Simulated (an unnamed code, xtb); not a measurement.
# Relative energy of two structures of C5H6GaN

Structure a is a singlet given by its coordinates and structure b is a singlet given by its coordinates. Both are isolated molecules in the gas phase, relaxed with B3LYP/def2-SVP.

a (Å):

```json
{"atom": "C", "x (Å)": "-2.0627", "y (Å)": "3.9161", "z (Å)": "-3.0774"}
{"atom": "C", "x (Å)": "-1.7696", "y (Å)": "2.7837", "z (Å)": "-2.7257"}
{"atom": "C", "x (Å)": "-0.3548", "y (Å)": "0.8169", "z (Å)": "-0.4100"}
{"atom": "C", "x (Å)": "0.4024", "y (Å)": "-0.5081", "z (Å)": "-0.1889"}
{"atom": "C", "x (Å)": "1.4639", "y (Å)": "-0.7200", "z (Å)": "-1.1785"}
{"atom": "Ga", "x (Å)": "-1.2944", "y (Å)": "1.0054", "z (Å)": "-2.1589"}
{"atom": "N", "x (Å)": "2.2852", "y (Å)": "-0.8473", "z (Å)": "-1.9866"}
{"atom": "H", "x (Å)": "-2.3216", "y (Å)": "4.9117", "z (Å)": "-3.3914"}
{"atom": "H", "x (Å)": "-1.7214", "y (Å)": "-0.2184", "z (Å)": "-3.0390"}
{"atom": "H", "x (Å)": "-1.1209", "y (Å)": "0.9275", "z (Å)": "0.3785"}
{"atom": "H", "x (Å)": "0.3273", "y (Å)": "1.6739", "z (Å)": "-0.2878"}
{"atom": "H", "x (Å)": "-0.2833", "y (Å)": "-1.3708", "z (Å)": "-0.2449"}
{"atom": "H", "x (Å)": "0.8633", "y (Å)": "-0.5458", "z (Å)": "0.8140"}
```

Close contacts (Å): C1–C2 1.22, C2–Ga6 1.93, C3–C4 1.54, C3–Ga6 1.99, C4–C5 1.47, C5–N7 1.16, C1–H8 1.08, C3–H10 1.10, C3–H11 1.10, C4–H12 1.10, C4–H13 1.10, Ga6–H9 1.57.

b (Å):

```yaml
atoms:
  - { symbol: C, position_ang: [-1.4118, 4.0854, -1.0203] }
  - { symbol: C, position_ang: [-1.3885, 2.8682, -0.9257] }
  - { symbol: C, position_ang: [-0.7157, 0.0186, 1.7541] }
  - { symbol: C, position_ang: [0.0253, 0.1597, 0.5094] }
  - { symbol: C, position_ang: [0.6388, -1.1656, 0.0170] }
  - { symbol: Ga, position_ang: [-1.3242, 0.9568, -0.7698] }
  - { symbol: N, position_ang: [-1.3682, -0.0945, 2.7098] }
  - { symbol: H, position_ang: [-1.4374, 5.1577, -1.1028] }
  - { symbol: H, position_ang: [-2.2735, 0.0310, -1.5965] }
  - { symbol: H, position_ang: [0.8082, 0.9201, 0.6652] }
  - { symbol: H, position_ang: [-0.1368, -1.9222, -0.1777] }
  - { symbol: H, position_ang: [1.3371, -1.5853, 0.7592] }
  - { symbol: H, position_ang: [1.1986, -1.0083, -0.9182] }
```

Close contacts (Å): C1–C2 1.22, C2–Ga6 1.92, C3–C4 1.46, C3–N7 1.16, C4–C5 1.54, C4–Ga6 2.02, C1–H8 1.08, C4–H10 1.10, C5–H11 1.10, C5–H12 1.10, C5–H13 1.10, Ga6–H9 1.56.

Problem. Estimate which is lower in electronic energy at CCSD(T)/def2-SVP + ΔMP2/def2-TZVPP, and by roughly how much.

Solution. The CCSD(T)/def2-SVP + ΔMP2/def2-TZVPP calculation puts structure b lower, by 5.64 kJ/mol.

The same difference at several levels:

```tsv
level	geometry	E(b) − E(a) (kJ/mol)	departure from the last row (kJ/mol)	job, with rough time for the two
B3LYP/def2-SVP	B3LYP/def2-SVP	−6.04	−0.39	optimisation, 2.1 min
HF/def2-SVP	B3LYP/def2-SVP	−2.46	+3.18	part of the CCSD(T) run
MP2/def2-SVP	B3LYP/def2-SVP	−7.13	−1.49	part of the CCSD(T) run
CCSD(T)/def2-SVP	B3LYP/def2-SVP	−5.25	+0.39	single point
CCSD(T)/def2-SVP + ΔMP2/def2-TZVPP	B3LYP/def2-SVP	−5.64		single point, 78 s
```

None of the levels shown reverses the order. The largest departure from CCSD(T)/def2-SVP + ΔMP2/def2-TZVPP is that of HF/def2-SVP, 3.18 kJ/mol. Levels run at GFN2-xTB geometries aren't shown. The last row adds to CCSD(T) the change of the MP2 difference between the two basis sets, here −0.39 kJ/mol.

With thermal terms from frequencies at re-optimised GFN2-xTB minima (ideal gas, soft modes damped towards free rotors, one conformer each, 298.15 K, 1 atm): the zero-point term adds −2.07 kJ/mol; ΔH is −5.71 and ΔG −11.13 kJ/mol.

The correlated steps freeze 15 core orbitals; the filled d shell of Ga is correlated, in a basis made for valence electrons. Run with the unnamed code, xtb 6.7.1; the last row on 4 threads of Arm Neoverse V1 on a shared host.
